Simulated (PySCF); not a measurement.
**Telling isomers of C8H13PSi apart by NMR**

- GIAO PBE0/pcSseg-1 shieldings
- coordinates at the GFN2-xTB level
- program: PySCF 2.14.0 with density-fitted response routines
- a single conformation, non-relativistic, rapidly exchanging positions averaged, in vacuum

Shifts are taken against calculated references (same method and geometry level): ¹H and ¹³C vs TMS. Splittings of carbon signals by F and P are missing where no couplings were computed. Where no couplings were computed, multiplicities follow the n + 1 count of equivalent neighbours, and m marks all less simple cases (inequivalent or close neighbours, rings, F or P nearby). Shifts are as computed. Against solution values, carbons near 30 ppm lie about +3 ppm off and those near 130 ppm about +5 ppm. Of 1211 compounds with measured shifts, 218 miss one by over three times the rms of a fit or turn the order of signals round; such compounds aren't used in these exercises.

(1) Tabulate the signals of `C[Si](C)(C)c1ccccp1`, `C[Si](C)(C)c1ccpcc1`, `C[Si](C)(C)c1cccpc1` and their relative energies.

(2) What is the quickest way to tell C[Si](C)(C)c1ccccp1 from C[Si](C)(C)c1ccpcc1?

(3) What is the quickest way to tell C[Si](C)(C)c1ccccp1 from C[Si](C)(C)c1cccpc1?

(4) What is the quickest way to tell C[Si](C)(C)c1ccpcc1 from C[Si](C)(C)c1cccpc1?

Answers

(1) 
| SMILES | carbon types | δC | δH | E rel. (kcal/mol) |
| --- | --- | --- | --- | --- |
| C[Si](C)(C)c1ccccp1 | 1×C 4×CH 3×CH3 | 184.5, 166.4, 142.0, 137.6, 131.7, 1.3 | 9.36 (m, 1H), 8.26 (m, 1H), 8.11 (m, 1H), 7.65 (m, 1H), 0.38 (s, 9H) | 0.0 |
| C[Si](C)(C)c1ccpcc1 | 1×C 4×CH 3×CH3 | 163.8, 146.6, 142.9, -0.7 | 9.21 (m, 2H), 8.24 (m, 2H), 0.29 (s, 9H) | 1.5 |
| C[Si](C)(C)c1cccpc1 | 1×C 4×CH 3×CH3 | 169.9, 166.3, 151.8, 138.4, 136.5, -0.7 | 9.30 (m, 1H), 9.26 (m, 1H), 8.15 (m, 1H), 7.85 (m, 1H), 0.30 (s, 9H) | 1.5 |

Energies are electronic energies at PBE0/pcSseg-1 on these geometries, without zero-point or thermal terms, each for the one conformer computed, which needn't be the lowest.

(2) Count the carbon signals: 6 against 4. The first has a substituted aromatic carbon (C) at 184.5 ppm, the second a substituted aromatic carbon (C) at 146.6 ppm. Their most deshielded carbons lie at 184.5 and 163.8 ppm.

(3) Both give the same number of carbon signals, with the same numbers of each carbon type, so the positions decide. The first has a substituted aromatic carbon (C) at 184.5 ppm, the second a substituted aromatic carbon (C) at 151.8 ppm. Their most deshielded carbons lie at 184.5 and 169.9 ppm.

(4) Count the carbon signals: 4 against 6. The first has a substituted aromatic carbon (C) at 146.6 ppm, the second an aromatic CH at 136.5 ppm. Their most deshielded carbons lie at 163.8 and 169.9 ppm.

Cost: 3 timed runs behind this (PBE0/pcSseg-1 NMR shielding; inputs of 23 atoms) took 63 s to 2.8 min of wall time each, on one thread of Arm Neoverse V2 (where recorded). Some hosts were shared with other jobs.
